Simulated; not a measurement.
cis-V(py)2Cl4 (C₁₀H₁₀Cl₄N₂V). Charge 0, multiplicity 2. Geometry PBE-D4/def2-SVP, basis def2-TZVP.

| run | HOMO (eV) | LUMO (eV) |
| --- | --- | --- |
| A | -6.86 | -4.01 |
| B | -5.52 | -4.76 |
| C | -7.28 | -3.85 |
| D | -4.86 | -4.58 |

B3LYP takes the VWN-RPA correlation. Single mean-field runs in def2-TZVP are fitted with def2-universal-jkfit. Another isomer (doublet) lies 0.05 eV lower at PBE0-D4/def2-TZVP; other spin states weren't run for this one.

HOMO and LUMO are taken over both spins.

The runs used B3LYP, PBE, PBE0, r2SCAN. Estimate which is which.

A B3LYP (20 % exact exchange); B r2SCAN (0 % exact exchange); C PBE0 (25 % exact exchange); D PBE (0 % exact exchange). Exact exchange lowers occupied and raises empty levels; among semilocal functionals meta-GGAs tend to open the gap a little, and such runs are hard to tell apart. The gap grows from 0.28 eV (PBE) to 3.42 eV (PBE0).

Cost: 4 timed runs behind this (inputs of 27 atoms) took 15 to 21 s of wall time each, on one NVIDIA H100 GPU, with 2 threads of AMD EPYC 7R13. The hosts and some GPUs were shared, so the times are rough. The program was a development build.
